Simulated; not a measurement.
Compare A (`C=C([SeH])[SiH2]F`) with its isomer B (`FC1([SeH])C[SiH2]1`).

Calculated with an electronic-structure code (gas phase, PBE0-D4/def2-TZVP geometries, no zero-point term in ΔE). CCSD(T)/CBS is the MP2 limit (def2-TZVPP, def2-QZVPP) plus CCSD(T) − MP2 in def2-TZVPP, frozen cores. DFT in def2-TZVPP. B3LYP here is the variant with VWN-RPA as its local correlation; programs differ in this. For Se outer-core shells are correlated without core-valence functions, which leaves a few kJ/mol of doubt a bond. Scalar relativity is left out up to krypton. Each species was taken in one conformer, which may not be the lowest.

A:

Z-matrix (Å, degrees):
```
Si
F 1 1.601
C 1 1.851 2 109.1
H 1 1.481 2 108.3 3 -120.8
H 1 1.484 2 108.5 3 119.4
Se 3 1.911 1 114.6 2 175.5
C 3 1.330 1 124.3 2 -10.8
H 6 1.471 3 95.1 1 -37.4
H 7 1.086 3 122.9 1 -178.1
H 7 1.086 3 120.2 1 1.8
```

B:

Z-matrix (Å, degrees):
```
C
Se 1 1.922
C 1 1.528 2 113.3
F 1 1.372 2 113.6 3 132.2
Si 1 1.863 2 119.4 3 -74.2
H 2 1.470 1 95.9 3 147.6
H 3 1.088 1 112.4 2 139.2
H 3 1.085 1 118.6 2 3.9
H 5 1.477 1 118.3 2 -154.8
H 5 1.475 1 119.3 2 -4.0
```

**Question.** Which is lower in electronic energy at CCSD(T)/CBS, and by how much? (Best estimate.)

**Answer.** Computed: A, by 65.5 kcal/mol.

**Question.** Give E(B) − E(A) in kcal/mol with CCSD/def2-TZVPP, PBE0-D4, HF/def2-TZVPP, PBE-D4, CCSD(T)/def2-TZVPP, B3LYP, B3LYP-D4. (Best estimate.)

**Answer.** The calculation gave: CCSD/def2-TZVPP 66.3, PBE0-D4 58.4, HF/def2-TZVPP 73.4, PBE-D4 56.7, CCSD(T)/def2-TZVPP 65.5, B3LYP 64.7, B3LYP-D4 64.8. None reverses the order clearly.

Largest T1 diagnostic: 0.012.

In def2-TZVPP, CCSD(T) changes the Hartree–Fock value by −7.9 kcal/mol (the triples alone add −0.9 kcal/mol) and MP2 changes it by −7.3 kcal/mol. From PBE to PBE0 (25 % exact exchange), in def2-TZVPP and without D4, E(B) − E(A) moves by +1.7 kcal/mol.

Wall times of runs on species here (10 atoms): PBE-D4/def2-TZVPP single point (2 runs), 3.2 s each; PBE0-D4/def2-TZVPP single point (2 runs), 3.9 to 4.2 s each; B3LYP-D4/def2-TZVPP single point (2 runs), 6.5 s each; PBE0-D4/def2-TZVP relaxation (2 runs), 37 to 43 s each; PBE0-D4/def2-TZVP vibrational analysis, 3.4 min; CCSD(T)/def2-TZVPP single point (2 runs), 4.3 to 4.7 min each. They ran on 4 threads of Arm Neoverse V1 (where recorded). Some hosts were shared with other jobs. The program was a development build.
